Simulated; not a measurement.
Reactions of `CC(C)(C)C(=O)CC(=O)C(C)(C)C`.

Program: an electronic-structure code. Geometries: PBE0-D4/def2-TZVP. ΔE: electronic, gas phase. CCSD(T)/CBS is the MP2 limit (def2-TZVPP, def2-QZVPP) plus CCSD(T) − MP2 in def2-TZVPP, frozen cores. This one scheme is used for every species, atoms too. Functionals use def2-TZVPP. Open shells (•) are unrestricted, without spin–orbit coupling. Spin–orbit coupling would lower the free atoms: a little for C, O. def2 core potentials past Kr. For Nb outer-core shells are correlated without core-valence functions, so the limit isn't a true one: a few kJ/mol of doubt a bond, and 10 to 20 or more in all where bonds break to atoms. One conformer a species, not always the lowest.

| reaction | r2SCAN-D4 (kJ/mol) | CCSD/CBS(def2) (kJ/mol) |
| --- | --- | --- |
| `CC(C)(C)C(=O)CC(=O)C(C)(C)C` + H₂ → `CC(C)C(=O)CC(=O)C(C)(C)C` + CH₄ | -73 | -75 |
| `CC(C)(C)C(=O)CC(=O)C(C)(C)C` + `N=CCO` → `COCC=N` + `CC(C)C(=O)CC(=O)C(C)(C)C` | 58 | 56 |
| `CC(C)(C)C(=O)CC(=O)C(C)(C)C` + `[NH2][AlH][SiH2]S` → `CS[SiH2][AlH][NH2]` + `CC(C)C(=O)CC(=O)C(C)(C)C` | 8 | 11 |
| `CC(C)(C)C(=O)CC(=O)C(C)(C)C` + propane → `CC(C)C(=O)CC(=O)C(C)(C)C` + `CC(C)C` | -9 | -10 |
| `CC(C)(C)C(=O)CC(=O)C(C)(C)C` + `CB(N)S` → `CSB(C)N` + `CC(C)C(=O)CC(=O)C(C)(C)C` | 7 | 9 |
| `CC(C)(C)C(=O)CC(=O)C(C)(C)C` + `[NH]=[Nb]([F])([F])[F]` → `C[N]=[Nb]([F])([F])[F]` + `CC(C)C(=O)CC(=O)C(C)(C)C` | 1 | 3 |
| `CC(C)(C)C(=O)CC(=O)C(C)(C)C` → 11 C• + 20 H• + 2 O• | 13891 | 13625 |
| `CC(C)(C)C(=O)CC(=O)C(C)(C)C` → `CC(C)C(=O)CC(=O)C(C)(C)C` + `[CH2]` (triplet) | 409 | 420 |

Task: Give the CCSD(T)/CBS values in the same order. (An estimate is asked.)

Result: the program gave: -68, 61, 13, -7, 11, 6, 13832, 435 kJ/mol.

Largest T1 diagnostic: 0.021, for `[NH]=[Nb]([F])([F])[F]`.

Wall-clock times of runs on species here (2 to 33 atoms): PBE0-D4/def2-TZVPP single point (15 runs), 0.05 to 7.5 s each on 2 to 11 threads, plus one NVIDIA H100 GPU for 2 of the runs; PBE0-D4/def2-TZVP vibrational analysis (10 runs), 0.15 s to 5.6 min each on 2 to 4 threads. They ran on various AMD EPYC, Arm Neoverse and Intel Xeon processors (where recorded). Some hosts were shared, so the times are rough. The program was a development build.
